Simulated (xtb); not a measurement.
Cl2Hg (SMILES [Cl][Hg][Cl]), singlet, from a rough starting geometry (GFN-xTB shapes and energies of metal compounds can be far from the true ones).

Input for xtb:
```
$ xtb mol.xyz --gfn 2 --opt vtight --json

# file mol.xyz
3

Hg     0.00402376     0.01357746    -0.02019516
Cl     1.67131574     0.40264515    -1.56072441
Cl    -1.66832259    -0.39062848     1.60042283
```

What does this run give for the total energy at the end of the optimisation, HOMO-LUMO gap, dipole moment?


```json
{
 "total_energy_at_the_end_of_the_optimisation": "-9.935430 Ha",
 "HOMO-LUMO gap": "3.95 eV",
 "dipole_moment": "0.01 D (left over from a very slight bend in the final geometry; exactly linear, symmetric HgCl2 has none)"
}
```
